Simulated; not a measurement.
Coulomb parameter of the 6d shell of neutral rutherfordium in the model configuration [Rn] 5f14 6d2.5 7s1.5, as a second difference U = [E(n + 0.25) + E(n - 0.25) - 2 E(n)] / (0.25)^2 with all orbitals relaxed. "Bare": the charge of the atom changes with n. "Screened": the 7s shell takes up the change at fixed total charge, which measures U(6d,6d) + U(7s,7s) - 2 U(6d,7s). All-electron calculation, scalar-relativistic Kohn-Sham, SCAN, spin-unpolarised, spherical densities, finite nucleus; meta-GGA in the generalised Kohn-Sham scheme; Fermi nuclear charge, rms radius 5.95 fm (estimated from 0.836 A^(1/3) + 0.57 fm). Program: a radial shooting solver on a logarithmic mesh with Libxc functionals.

case                      configuration  E - E(n) (eV)
start             [Rn] 5f14 6d2.5 7s1.5          0.000
bare +0.25       [Rn] 5f14 6d2.75 7s1.5         -0.322
bare -0.25       [Rn] 5f14 6d2.25 7s1.5          0.696
screened +0.25  [Rn] 5f14 6d2.75 7s1.25          0.957
screened -0.25  [Rn] 5f14 6d2.25 7s1.75         -0.973

U(bare) = 5.986 eV, U(screened by 7s) = -0.244 eV, against the Slater integral F0(6d,6d) = 8.919 eV with frozen orbitals. The step up makes a negative ion, whose loosely bound charge lowers the bare value.

Run times: 5 timed runs behind this needed 0.21 to 0.22 s of wall time each (median 0.22 s), on one thread (processor not recorded).
